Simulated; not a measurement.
Start from `C[Se]B(F)F` and change one atom or group to get `FB(F)F`.

PBE0-D4/def2-TZVP geometries, multiplicity 1. Each molecule was computed in one conformer, which needn't be the lowest.

Scalar relativity is left out up to krypton.

```
                                          property  `C[Se]B(F)F`
           HOMO–LUMO gap (ωB97M-V/def2-TZVPP) / eV         11.16
                HOMO energy (PBE0/def2-TZVPP) / eV         -7.29
size of the dipole moment (ωB97M-V/def2-TZVPP) / D          1.96
               HOMO energy (B3LYP/def2-TZVPP) / eV         -7.06
               HOMO–LUMO gap (PBE/def2-TZVPP) / eV          5.23
    zero-point energy (PBE0-D4/def2-TZVP) / kJ/mol         125.5
```

Problem. What does the change do to each property? (Best estimate.)

Solution. The program gave:
```
                                          property  `FB(F)F`  shift
           HOMO–LUMO gap (ωB97M-V/def2-TZVPP) / eV     16.40   5.24
                HOMO energy (PBE0/def2-TZVPP) / eV    -12.22  -4.93
size of the dipole moment (ωB97M-V/def2-TZVPP) / D      0.00  -1.96
               HOMO energy (B3LYP/def2-TZVPP) / eV    -11.89  -4.83
               HOMO–LUMO gap (PBE/def2-TZVPP) / eV      9.65   4.42
    zero-point energy (PBE0-D4/def2-TZVP) / kJ/mol      33.0  -92.5
```

With PBE0 the HOMO falls by 4.93 eV and the LUMO rises by 0.46 eV, so the gap widens by about 5.39 eV. PBE moves the HOMO by -3.86 eV and ωB97M-V by -5.32 eV. The zero-point energy changes by -92.5 kJ/mol with -12 modes.

B3LYP here is the variant with VWN-RPA as its local correlation; programs differ in this.

Spin–orbit coupling is left out; it splits and shifts lone-pair levels of the heavy atoms by tenths of an eV.

Positive LUMOs are unbound, so they and the gaps depend on the basis.

Wall-clock times of runs on species here (4 to 8 atoms): PBE0-D4/def2-TZVPP single point (2 runs), 0.35 to 2.3 s each; B97M-V/def2-TZVPP single point (2 runs), 0.65 to 7.5 s each; wB97M-V/def2-TZVPP single point (2 runs), 1.1 to 9 s each; PBE0-D4/def2-TZVP relaxation (2 runs), 2.3 to 24 s each; PBE0-D4/def2-TZVP vibrational analysis (2 runs), 5.5 s to 1.8 min each. They ran on 4 threads of Arm Neoverse V1 or Intel Xeon 6975P-C. The hosts were shared, and the program was a development build.
